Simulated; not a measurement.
The numbers below are computed, except where a source is named.
The mean radii <r> (bohr) of the occupied orbitals of an atom or ion are listed with their occupations. Code: a radial shooting solver on a logarithmic mesh with Libxc functionals. Model: Dirac Kohn-Sham, BLYP, spin-unpolarised, spherical densities, finite nucleus; Fermi nuclear charge, rms radius of each element as measured or else 0.836 A^(1/3) + 0.57 fm.

| orbital | occ. | <r> |
|---|---|---|
| 1s1/2 | 2 | 0.009320 |
| 2s1/2 | 2 | 0.03817 |
| 2p1/2 | 2 | 0.02927 |
| 2p3/2 | 4 | 0.04324 |
| 3s1/2 | 2 | 0.1017 |
| 3p1/2 | 2 | 0.09356 |
| 3p3/2 | 4 | 0.1185 |
| 3d3/2 | 4 | 0.1008 |
| 3d5/2 | 6 | 0.1074 |
| 4s1/2 | 2 | 0.2183 |
| 4p1/2 | 2 | 0.2133 |
| 4p3/2 | 4 | 0.2584 |
| 4d3/2 | 4 | 0.2494 |
| 4d5/2 | 6 | 0.2611 |
| 4f5/2 | 6 | 0.2401 |
| 4f7/2 | 8 | 0.2455 |
| 5s1/2 | 2 | 0.4300 |
| 5p1/2 | 2 | 0.4352 |
| 5p3/2 | 4 | 0.5223 |
| 5d3/2 | 4 | 0.5488 |
| 5d5/2 | 6 | 0.5740 |
| 6s1/2 | 2 | 0.8650 |
| 6p1/2 | 2 | 0.9146 |
| 5f5/2 | 6 | 0.6502 |
| 5f7/2 | 8 | 0.6655 |
| 6p3/2 | 4 | 1.136 |
| 6d3/2 | 4 | 1.415 |
| 6d5/2 | 6 | 1.515 |
| 7s1/2 | 2 | 2.045 |
| 7p1/2 | 0.666667 | 2.426 |
| 7p3/2 | 1.33333 | 3.319 |
| 7d3/2 | 0.4 | 8.295 |
| 7d5/2 | 0.6 | 8.938 |

Name the element and its charge. Open shells, if any, are shared by 2j + 1.

Answer. Z = 115, moscovium, charge 0: Mc in [Rn] 5f14 6d10 7s2 7p2 7d1. The 1s radius gives Z: for a bare nucleus <r> = (2 gamma + 1)/(2Z) with gamma = sqrt(1 - (Z/c)^2), 0.009077 bohr for Z = 115, and screening makes it slightly larger (0.009320 here). The occupations add up to 115, and the charge is Z minus that.

Time and hardware: the calculation behind this needed 0.18 s (wall time) on one thread (processor not recorded).
